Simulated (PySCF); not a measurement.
Highest harmonic wavenumber (cm⁻¹) of eight silicon and germanium compounds: PBE-D3(BJ) beside PBE0-D3(BJ), computed with PySCF for isolated molecules in the bases named; differences from unrounded values. The eight are the first of their class met in an unordered collection, after screening for sound electronic states; none was chosen by its value. Each level has its own optimised geometry.

| molecule | basis | PBE0-D3(BJ) |
|---|---|---|
| Si(Cl)(Br)(NH2)2 (BrClH₄N₂Si), SMILES N[Si](Br)(Cl)N | def2-SVP | 3724 |
| C₃H₉FSi, SMILES CCC[SiH2]F | def2-SVP | 3151 |
| Si(Cl)2(F)(OSiH3) (Cl₂FH₃OSi₂), SMILES F[Si](Cl)(Cl)O[SiH3] | def2-SVP | 2281 |
| methoxysilylmethanol (C2H8O2Si), SMILES C([SiH2]OC)O | def2-SVP | 3879 |
| C3H6O2Si, SMILES C(=C)=C[SiH](O)O | def2-SVP | 3929 |
| CH4ClNOSi2, SMILES Cl[Si@H]1N=CO[SiH2]1 | def2-SVP | 3141 |
| CH13NSi4, SMILES C(N[SiH3])[SiH2][SiH2][SiH3] | def2-SVP | 3643 |
| Si(F)(Cl)2(vinyl) (C2H3Cl2FSi), SMILES C=C[Si](F)(Cl)Cl | def2-SVP | 3255 |

Estimate the PBE-D3(BJ) values and say how PBE-D3(BJ) differs from PBE0-D3(BJ) over the set. (Estimate from the structure and the level; the computed values follow.)


| molecule | PBE-D3(BJ) | difference |
|---|---|---|
| Si(Cl)(Br)(NH2)2 (BrClH₄N₂Si), SMILES N[Si](Br)(Cl)N | 3595 | -129 |
| C₃H₉FSi, SMILES CCC[SiH2]F | 3061 | -90 |
| Si(Cl)2(F)(OSiH3) (Cl₂FH₃OSi₂), SMILES F[Si](Cl)(Cl)O[SiH3] | 2210 | -71 |
| methoxysilylmethanol (C2H8O2Si), SMILES C([SiH2]OC)O | 3694 | -185 |
| C3H6O2Si, SMILES C(=C)=C[SiH](O)O | 3757 | -172 |
| CH4ClNOSi2, SMILES Cl[Si@H]1N=CO[SiH2]1 | 3038 | -104 |
| CH13NSi4, SMILES C(N[SiH3])[SiH2][SiH2][SiH3] | 3512 | -131 |
| Si(F)(Cl)2(vinyl) (C2H3Cl2FSi), SMILES C=C[Si](F)(Cl)Cl | 3160 | -95 |
PBE-D3(BJ) lies below PBE0-D3(BJ) in 8 and above it in 0 of the eight; the mean signed difference is -122 and the largest -185 cm⁻¹.
